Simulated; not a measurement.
Species: Xe3+. Configuration: [Kr] 4d10 5s2 5p2 4f1 (not the ground configuration). Method: Dirac Kohn-Sham, OLYP, spin-unpolarised, spherical densities, finite nucleus; open shells fill j = l - 1/2 first; Fermi nuclear charge, rms radius 4.7859 fm; computed with a radial shooting solver on a logarithmic mesh with Libxc functionals.

Unscreened Slater integrals over Kohn-Sham orbitals (eV). Large and small components are both included. Empty in this configuration: 5p3/2.

integral,value
"F0(4f5/2,4f5/2)",12.225
"F2(4f5/2,4f5/2)",5.1740
"F4(4f5/2,4f5/2)",3.1356
"F0(4f5/2,5p1/2)",12.133
"G2(4f5/2,5p1/2)",4.3854
"F0(4f5/2,5s1/2)",12.909
"G3(4f5/2,5s1/2)",3.8254
"F0(4f5/2,4d5/2)",16.643
"F2(4f5/2,4d5/2)",6.2547
"F4(4f5/2,4d5/2)",3.6785
"G1(4f5/2,4d5/2)",6.8790
"G3(4f5/2,4d5/2)",4.1172
"G5(4f5/2,4d5/2)",2.8572
"F0(4f5/2,5p3/2)",11.892
"F2(4f5/2,5p3/2)",5.3307
"G2(4f5/2,5p3/2)",4.2472
"G4(4f5/2,5p3/2)",2.9683
"F0(5p1/2,5p1/2)",12.443
"F0(5p1/2,5s1/2)",13.129
"G1(5p1/2,5s1/2)",8.9729
"F0(5p1/2,4d5/2)",15.402
"G3(5p1/2,4d5/2)",1.3902
"F0(5p1/2,5p3/2)",12.221
"G2(5p1/2,5p3/2)",6.6202
"F0(5s1/2,5s1/2)",13.980
"F0(5s1/2,4d5/2)",16.993
"G2(5s1/2,4d5/2)",2.1039
"F0(5s1/2,5p3/2)",12.857
"G1(5s1/2,5p3/2)",8.5546
"F0(4d5/2,4d5/2)",27.969
"F2(4d5/2,4d5/2)",14.194
"F4(4d5/2,4d5/2)",9.4407
"F0(4d5/2,5p3/2)",14.933
"F2(4d5/2,5p3/2)",4.3010
"G1(4d5/2,5p3/2)",1.3108
"G3(4d5/2,5p3/2)",1.2458
"F0(5p3/2,5p3/2)",12.014
"F2(5p3/2,5p3/2)",6.5385

Timing: the run behind this took 0.11 s of wall time on one thread (processor not recorded).
